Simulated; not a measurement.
PBE against PBE0 for [Ga(Me)Cl]+ (SMILES [CH3][Ga+][Cl]). Each level is taken at its own relaxed geometries (where no basis is named, def2-TZVP; DFT functionals carry a dispersion term only where D3 is named).

The structure compared is the lowest at PBE0 among those that both levels reach and that pass the checks made (modes over 15 cm⁻¹, clear bonding, no singlet with degenerate open orbitals and, where defined, T1 under 0.022 for singlets or 0.03 for open shells and <S²> within 0.1 of the pure value). Its geometry at PBE:

```xyz
6

Ga     0.1359    -0.8402     0.7063
C     -0.1004     0.6213    -0.5224
H     -0.9511     1.2188    -0.1673
H     -0.3003     0.1923    -1.5138
H      0.8278     1.2088    -0.5216
Cl     0.3882    -2.4011     2.0189
```
Charge +1, spin multiplicity 1.

```tsv
quantity	PBE	r2SCAN	B3LYP (VWN5)	PBE0
mean Cl–Ga bond of the singlet (Å)	2.055	2.036	2.055	(withheld)
mean C–Ga bond of the singlet (Å)	1.924	1.906	1.931	(withheld)
mean C–H bond of the singlet (Å)	1.099	1.091	1.090	(withheld)
highest mode of the singlet (cm⁻¹)	3093	3156	3150	(withheld)
harmonic zero-point energy of the singlet (kcal/mol)	22.81	23.36	23.37	(withheld)
```

Task: Estimate the withheld PBE0 values from the levels shown.

Result: 
- mean Cl–Ga bond of the singlet (Å), PBE0: 2.038
- mean C–Ga bond of the singlet (Å), PBE0: 1.910
- mean C–H bond of the singlet (Å), PBE0: 1.092
- highest mode of the singlet (cm⁻¹), PBE0: 3172
- harmonic zero-point energy of the singlet (kcal/mol), PBE0: 23.48

PBE − PBE0: mean Cl–Ga bond of the singlet (Å) +0.017; mean C–Ga bond of the singlet (Å) +0.014; mean C–H bond of the singlet (Å) +0.007; highest mode of the singlet (cm⁻¹) -78; harmonic zero-point energy of the singlet (kcal/mol) -0.67.

Singlets are unrestricted at PBE, r2SCAN, B3LYP (VWN5), PBE0. Only some starts were tried; other isomers or loose complexes may lie lower. Multiplicity 3 is left out (unconverged or unlike at the two levels, or too high above the lowest end found). Modes are matched by rank, not by symmetry. 

PBE0 is itself an approximate functional, so these are differences between two approximations. Differences are taken before rounding.
Bonds are judged by distance (1.2 times the sum of covalent radii, 1.32 for bridging hydrogen, 1.5 where pieces are held stiffly; atoms across a flat four-ring of two O, N, S or halogen bridges, and doubly bridged s-block atoms, are not joined).
